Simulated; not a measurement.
Mo+, 41 electrons, occupied as [Ar] 3d10 4s2 4p5.75 4d5 5d0.25 (fractional occupations, a model configuration). Calculated with a radial shooting solver on a logarithmic mesh with Libxc functionals: Dirac Kohn-Sham, OLYP, spin-unpolarised, spherical densities, finite nucleus; open shells fill j = l - 1/2 first; Fermi nuclear charge, rms radius 4.4091 fm.

Radial electron density D(r) = 4 pi r^2 rho(r):

| r (bohr) | D(r) (e/bohr) |
|---|---|
| 0.004231 | 9.908 |
| 0.005781 | 15.76 |
| 0.007961 | 24.14 |
| 0.01088 | 34.29 |
| 0.01498 | 44.92 |
| 0.02046 | 52.16 |
| 0.02818 | 52.93 |
| 0.0385 | 48.02 |
| 0.05301 | 45.41 |
| 0.07242 | 53.33 |
| 0.09894 | 64.61 |
| 0.1363 | 60.33 |
| 0.1861 | 44.29 |
| 0.2563 | 43.48 |
| 0.3502 | 50.01 |
| 0.4823 | 34.58 |
| 0.6589 | 14.94 |
| 0.9074 | 11.39 |
| 1.24 | 10.43 |
| 1.707 | 5.412 |
| 2.332 | 1.869 |
| 3.212 | 0.4963 |
| 4.388 | 0.1192 |
| 5.994 | 0.04899 |
| 8.255 | 0.03025 |
| 11.28 | 0.01149 |
| 15.53 | 0.001479 |

D(r) has 4 maxima, at r = 0.0248, 0.109, 0.342, 1.01 bohr, and minima at 0.0497, 0.220, 0.838 bohr, inside which lie 2.05, 11.13, 29.21 electrons.

Time and hardware: the calculation behind this took 0.15 s on one thread (processor not recorded).
